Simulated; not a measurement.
Ideal-gas functions of Cl2HIn (`[Cl][InH][Cl]`) at 400 K and 1 bar, from a frequency run at PBE0-D4/def2-TZVP.

Molar mass 186.73 g/mol, point group C2v (symmetry number 2), electronic degeneracy 1, moments of inertia 78.348, 260.145, 338.492 u Å². Harmonic wavenumbers (cm⁻¹, unscaled): 101, 362, 368, 380, 466, 1909.

Use S(trans) = R[1.5 ln M + 2.5 ln T − 1.1517]; rotational temperatures θ = 24.2544 K / I; S(rot) = R[ln(√π/σ · √(T³/θAθBθC)) + 1.5]; for each mode x = 1.438777 ν̃/T, S = R[x/(eˣ − 1) − ln(1 − e⁻ˣ)] and H = RT x/(eˣ − 1); 1 cm⁻¹ = 0.0119627 kJ/mol; R = 8.31446 J/(mol·K).

**Question.** By hand: the entropy, in J/(mol·K).

**Answer.** Translation 180.2. Rotation: θ = 0.3096, 0.0932, 0.0717 K, giving 111.9. Vibration, mode by mode: 16.78, 6.68, 6.56, 6.33, 4.93, 0.07, in all 41.4. Electronic 0.0. Sum 333.5 J/(mol·K).

**Question.** By hand: H − E and G − E in kJ/mol, counted from the electronic energy.

**Answer.** Zero-point energy ½ × 3586 × 0.0119627 = 21.4; thermal vibration 8.8; translation, rotation and pV give 4 RT = 13.3. H − E = 43.5 kJ/mol, and G − E = 43.5 − 400 × 333.5/1000 = -89.9 kJ/mol.

Vibration gives 12 % of the entropy, 16.8 J/(mol·K) of it from the mode under 150 cm⁻¹: soft modes count most, and the harmonic formula is weakest for them.

Wall times of runs on this molecule (4 atoms): PBE0-D4/def2-TZVP relaxation, 9 s; PBE0-D4/def2-TZVP vibrational analysis, 38 s. They ran on 2 threads (processor not recorded). The program was a development build.
